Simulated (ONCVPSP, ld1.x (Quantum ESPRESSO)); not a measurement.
Pseudopotentials across the periodic table

Generated with ld1.x 7.5 (TM, RRKJ, ultrasoft, PAW), atompaw 4.2 or ONCVPSP 4.0.1. The cutoff is in Ry: for ld1.x and atompaw files where the sum of valence levels is converged to 10 mRy in a Bessel basis, for ONCV files where the hardest occupied wave has 1 mHa per electron of residual kinetic energy. The error is the largest all-electron minus pseudo excitation energy over each file’s own four to seven test configurations (ionisations up to +4, promotions, holes and added fractions of an electron), all of which were solved. The labels leave out finer settings (local radius, basis sizes, second energies), which also bear on the numbers. Spin-polarised tests are not counted. The rows are a selection from randomly drawn settings: files with unsolved tests, undetermined cutoffs or missed reference levels are left out.

A true bound ghost makes a file unfit for plane-wave use even where its test errors are small: the radial tests pick states by their node count and pass the ghost by.

| element | potential | cutoff (Ry) | largest error (meV) | bound ghosts |
| --- | --- | --- | --- | --- |
| N | TM, PBEsol, scalar-relativistic, rc 1.00/1.80 (sp), local smoothed, core correction no, reference 2s2 2p1 | 55 | +713 | none |
| Ne | ONCV, PBE, scalar-relativistic, rc 0.65/1.60 (sp), local smoothed, core correction yes, reference 2s2 2p6, qcut 13/7.5, projectors 2/1 | 142 | +3293 | none |
| Co | ONCV, LDA (Perdew-Wang 92), scalar-relativistic, rc 0.95/1.20/0.95 (spd), local d, core correction no, reference 3s2 3p6 3d6, qcut 12.7/10.5/17.6, projectors 3/2/0 | 220 | +19 | none |
| Mo | ONCV, PW91, scalar-relativistic, rc 2.00/1.55/1.80 (spd), local smoothed, core correction no, reference 4s2 4p6 4d5 5s1, qcut 7.9/7.7/6.1, projectors 2/3/2 | 42 | -42 | none |
| Mo | ONCV, PBEsol, scalar-relativistic, rc 1.45/1.40/2.50 (spd), local smoothed, core correction yes, reference 4s2 4p6 4d5 5s0.75, qcut 8.2/6.5/7.4, projectors 2/2/2 | 49 | -0.8 | none |
| Hf | ONCV, PBE, fully relativistic, rc 3.52/3.40/3.10 (spd), local smoothed, core correction yes, reference 5d2 6s1, qcut 1.8/2.7/6.6, projectors 2/1/1 | 21 | -321 | none |
| Fr | ONCV, PBE, scalar-relativistic, rc 2.45/2.65/2.55 (spd), local s, core correction yes, reference 6s2 6p6, qcut 4.3/4.5/3.4, projectors 0/2/2 | 15 | +162 | none |

(1) Fill in the row for F: ONCV, Wu-Cohen, scalar-relativistic, rc 0.75/1.35/1.05 (spd), local smoothed, core correction yes, reference 2s1.75 2p5.25, qcut 10.1/9.2/10.5, projectors 2/3/2.

(2) Fill in the row for Hg: ONCV, PBE, scalar-relativistic, rc 1.50/1.40/1.40/0.85 (spdf), local f, core correction yes, reference 4f14 5s2 5p6 5d10 6s2, qcut 8.9/10.5/7.7/20.5, projectors 3/3/1/0.

(3) Fill in the row for Mn: ONCV, PBEsol, non-relativistic, rc 1.15/1.10/1.15 (spd), local smoothed, core correction yes, reference 3s2 3p6 3d4, qcut 12.9/9.9/11, projectors 2/1/2.

Answers

(1) cutoff 110 Ry, largest error +307 meV, bound ghosts: none.

(2) cutoff 373 Ry, largest error -36 meV, bound ghosts: s, p, d.

(3) cutoff 114 Ry, largest error +18 meV, bound ghosts: none.

Time and hardware: 10 timed runs behind this needed 1.5 to 7.9 s of wall time each (median 3.3 s), on one thread (processor not recorded).
